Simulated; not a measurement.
Ra II, 87 electrons, occupied as [Xe] 4f14 5d10 6s1.5 6p6 7s1 6d0.5 (fractional occupations, a model configuration). Method: scalar-relativistic Kohn-Sham, r2SCAN, spin-polarised, spherical densities, finite nucleus; open shells are filled with parallel spins first (spin-orbit coupling, left out, can overturn this in heavy ions); meta-GGA in the generalised Kohn-Sham scheme; Fermi nuclear charge, rms radius 5.7211 fm; computed with a radial shooting solver on a logarithmic mesh with Libxc functionals.

Unscreened Slater integrals over Kohn-Sham orbitals (eV). They are taken over the spin-up orbitals.

integral,value
"F0(6d,6d)",7.2263
"F2(6d,6d)",3.7779
"F4(6d,6d)",2.4911
"F0(6d,7s)",6.3646
"G2(6d,7s)",2.5899
"F0(6d,6p)",8.6385
"F2(6d,6p)",3.8330
"G1(6d,6p)",3.9401
"G3(6d,6p)",2.4560
"F0(6d,6s)",8.9664
"G2(6d,6s)",1.8117
"F0(7s,7s)",5.8689
"F0(7s,6p)",7.1161
"G1(7s,6p)",0.75205
"F0(7s,6s)",7.2988
"G0(7s,6s)",0.32779
"F0(6p,6p)",11.884
"F2(6p,6p)",6.4746
"F0(6p,6s)",12.996
"G1(6p,6s)",8.1399
"F0(6s,6s)",14.642

Derived for the open shells (J is the average intra-shell exchange parameter used in DFT+U). 6d: Racah B = F2/49 - 5 F4/441 = 0.04886 eV, C = 35 F4/441 = 0.1977 eV, C/B = 4.05, F4/F2 = 0.659, J = (F2 + F4)/14 = 0.4478 eV.

Timing: the calculation behind this took 0.25 s of wall time on one thread (processor not recorded).
